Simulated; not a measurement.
Isoelectronic series with 71 electrons, all held in the configuration [Xe] 4f14 5d3, which need not be the ground one along the series. Method: Dirac Kohn-Sham, PBE, spin-unpolarised, spherical densities, point nucleus; open shells fill j = l - 1/2 first; computed with a radial shooting solver on a logarithmic mesh with Libxc functionals. Total energies (hartree) and orbital eigenvalues (hartree) (* marks an orbital that is empty in some or all of the ions):

| ion | E (hartree) | 5d5/2* | 5d3/2 | 5p3/2 | 5p1/2 |
|---|---|---|---|---|---|
| Pu23+ | -29498.0341 | -21.25766 | -21.73119 | -25.59807 | -28.30515 |
| Cm25+ | -31128.3598 | -24.24449 | -24.79765 | -28.91158 | -32.06720 |
| Cf27+ | -32820.4221 | -27.39944 | -28.04079 | -32.40247 | -36.06373 |
| Fm29+ | -34576.9426 | -30.72169 | -31.46039 | -36.07071 | -40.30111 |
| No31+ | -36401.0033 | -34.21060 | -35.05641 | -39.91636 | -44.78671 |
| Rf33+ | -38296.1165 | -37.86559 | -38.82892 | -43.93964 | -49.52899 |
| Sg35+ | -40266.3149 | -41.68620 | -42.77808 | -48.14080 | -54.53768 |
| Hs37+ | -42316.2670 | -45.67198 | -46.90416 | -52.52019 | -59.82405 |
| Ds39+ | -44451.4305 | -49.82253 | -51.20743 | -57.07817 | -65.40112 |
| Cn41+ | -46678.2559 | -54.13746 | -55.68821 | -61.81511 | -71.28416 |
| Fl43+ | -49004.4654 | -58.61634 | -60.34682 | -66.73137 | -77.49117 |
| Lv45+ | -51439.4423 | -63.25870 | -65.18354 | -71.82724 | -84.04366 |
| Og47+ | -53994.7910 | -68.06400 | -70.19855 | -77.10292 | -90.96772 |

Timing: 13 timed runs behind this needed 0.16 to 0.18 s of wall time each (median 0.17 s), on one thread (processor not recorded).
